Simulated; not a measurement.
A made-up structure of C2H5NSi, singlet:

```json
{"atom": "C1", "x (Å)": "-0.9424", "y (Å)": "1.3579", "z (Å)": "-0.9968"}
{"atom": "C2", "x (Å)": "0.0311", "y (Å)": "0.6282", "z (Å)": "-0.4415"}
{"atom": "N3", "x (Å)": "-0.2215", "y (Å)": "-0.4759", "z (Å)": "0.3240"}
{"atom": "Si4", "x (Å)": "0.6566", "y (Å)": "-1.5428", "z (Å)": "1.1147"}
{"atom": "H5", "x (Å)": "-0.7080", "y (Å)": "2.2273", "z (Å)": "-1.5980"}
{"atom": "H6", "x (Å)": "0.2304", "y (Å)": "-0.2143", "z (Å)": "-1.0531"}
{"atom": "H7", "x (Å)": "1.0686", "y (Å)": "0.9316", "z (Å)": "-0.6097"}
{"atom": "H8", "x (Å)": "2.1412", "y (Å)": "-1.5980", "z (Å)": "1.2213"}
{"atom": "H9", "x (Å)": "-0.0432", "y (Å)": "-2.6181", "z (Å)": "1.8393"}
```

It is relaxed with PBE-D4/def2-SVP and then PBE0-D4/def2-TZVP. Atoms count as bonded within 1.22 times the sum of their covalent radii (H–H: 0.88 Å). The end point is not checked to be a true minimum.

Question: Does its bonding change? (Judge from chemistry; the calculation decides.)

Answer: Computed: Yes. Formed: C1–H6; broken: C2–H6.

Where it ends: The first stage lowers the energy by 5.69 eV in 23 steps. It ends as C₂H₅NSi (C=CN=[SiH2]):
C1  (-0.525, 1.086, -1.293)
C2  (0.305, 0.513, -0.416)
N3  (0.024, -0.677, 0.195)
Si4  (0.753, -1.621, 1.250)
H5  (-0.272, 2.030, -1.760)
H6  (-1.466, 0.615, -1.551)
H7  (1.245, 1.021, -0.181)
H8  (2.075, -1.406, 1.900)
H9  (0.073, -2.864, 1.656)
(Å)

For scale, one of the runs: PBE0-D4/def2-TZVP relaxation, 160 basis functions, launched by `dft run in.yaml --threads 2 --pin off --events-out ev --progress --plain --max-ram 4352MiB`. Hardware: 2 CPU threads of an Arm Neoverse V1, shared host. Wall time about 29 s.
